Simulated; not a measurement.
Reactions of H₈S₂Si₃, SMILES `[SiH3]S[SiH2]S[SiH3]`.

Computed with an electronic-structure code on PBE0-D4/def2-TZVP structures; ΔE is electronic, products minus reactants. CCSD(T)/CBS is the MP2 limit (def2-TZVPP, def2-QZVPP) plus CCSD(T) − MP2 in def2-TZVPP, frozen cores. This one scheme is used for every species. Functionals use def2-TZVPP. def2 core potentials past Kr. For Sc, Sn outer-core shells are correlated without core-valence functions, which leaves a few kJ/mol of doubt a bond. Scalar relativity is left out up to krypton. Each species was taken in one conformer, which may not be the lowest. Close contacts that the SMILES don't draw, and that count in the energies: H···Al 1.98 Å in `[CH3][AlH][SiH2]S[SiH3]`.

| reaction | B2PLYP (kJ/mol) | CCSD/CBS(def2) (kJ/mol) | PBE0-D4 (kJ/mol) | ωB97M-V (kJ/mol) |
| --- | --- | --- | --- | --- |
| `[SiH3]S[SiH2]S[SiH3]` + `CC(C)F` → `C[SiH2]S[SiH3]` + `CC(F)S[SiH3]` | 87 | 94 | 94 | 91 |
| `[SiH3]S[SiH2]S[SiH3]` + `[OH][Sc]([Cl])[Cl]` → `[SiH3][O][Sc]([Cl])[Cl]` + `[SiH3]S[SiH2]S` | -47 | -44 | -26 | -34 |
| `[SiH3]S[SiH2]S[SiH3]` + `[CH3][AlH][CH]=O` → `[CH3][AlH][SiH2]S[SiH3]` + `O=CS[SiH3]` | 22 | 33 | 5 | 27 |
| `[SiH3]S[SiH2]S[SiH3]` + CH₃OH → `CO[SiH2]S[SiH3]` + `[SiH3]S` | -37 | -30 | -16 | -28 |
| `[SiH3]S[SiH2]S[SiH3]` + `[SH][SnH3]` → `[SiH3][S][SnH3]` + `[SiH3]S[SiH2]S` | 3 | 4 | 8 | 8 |

(1) Give the CCSD(T)/CBS values in the same order. (Estimate.)

Largest T1 diagnostic: 0.017, for `O=CS[SiH3]`.

Results:

(1) Computed: 94, -40, 26, -25, 5 kJ/mol.

Wall-clock times of runs on species here (5 to 14 atoms): PBE0-D4/def2-TZVPP single point (15 runs), 0.85 to 5.5 s each on 2 to 4 threads, plus one NVIDIA H100 GPU for one of the runs; PBE0-D4/def2-TZVP vibrational analysis (12 runs), 22 s to 3.8 min each on 2 to 4 threads. They ran on various AMD EPYC, Arm Neoverse and Intel Xeon processors (where recorded). Some hosts and some GPUs were shared, and the program was a development build.
